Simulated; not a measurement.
Gd II, 63 electrons, occupied as [Xe] 4f7 5d1 6s1 (the NIST ground configuration). Calculated with a radial shooting solver on a logarithmic mesh with Libxc functionals: scalar-relativistic Kohn-Sham, PW91, spin-polarised, spherical densities, finite nucleus; open shells are filled with parallel spins first (spin-orbit coupling, left out, can overturn this in heavy ions); Fermi nuclear charge, rms radius 5.1569 fm.

Unscreened Slater integrals over Kohn-Sham orbitals (cm^-1). They are taken over the spin-up orbitals.

\begin{tabular}{lr}
integral & value \\ \hline
F0(5d,5d) & 79276 \\
F2(5d,5d) & 40094 \\
F4(5d,5d) & 26039 \\
F0(5d,6s) & 62562 \\
G2(5d,6s) & 20142 \\
F0(5d,4f) & 103410 \\
F2(5d,4f) & 24393 \\
F4(5d,4f) & 11753 \\
G1(5d,4f) & 11912 \\
G3(5d,4f) & 9303.7 \\
G5(5d,4f) & 7002.2 \\
F0(5d,5p) & 95061 \\
F2(5d,5p) & 43270 \\
G1(5d,5p) & 49203 \\
G3(5d,5p) & 30070 \\
F0(6s,6s) & 55138 \\
F0(6s,4f) & 71674 \\
G3(6s,4f) & 2659.8 \\
F0(6s,5p) & 68232 \\
G1(6s,5p) & 5443.6 \\
F0(4f,4f) & 240220 \\
F2(4f,4f) & 112830 \\
F4(4f,4f) & 70526 \\
F6(4f,4f) & 50665 \\
F0(4f,5p) & 152840 \\
F2(4f,5p) & 53074 \\
G2(4f,5p) & 28093 \\
G4(4f,5p) & 21578 \\
F0(5p,5p) & 127530 \\
F2(5p,5p) & 68498 \\
\end{tabular}

Derived for the open shells (J is the average intra-shell exchange parameter used in DFT+U). 4f: F4/F2 = 0.625, F6/F2 = 0.449, J = (286 F2 + 195 F4 + 250 F6)/6435 = 9120 cm^-1. 5d: Racah B = F2/49 - 5 F4/441 = 523.0 cm^-1, C = 35 F4/441 = 2067 cm^-1, C/B = 3.95, F4/F2 = 0.649, J = (F2 + F4)/14 = 4724 cm^-1.

Time and hardware: the calculation behind this needed 0.37 s (wall time) on one thread (processor not recorded).
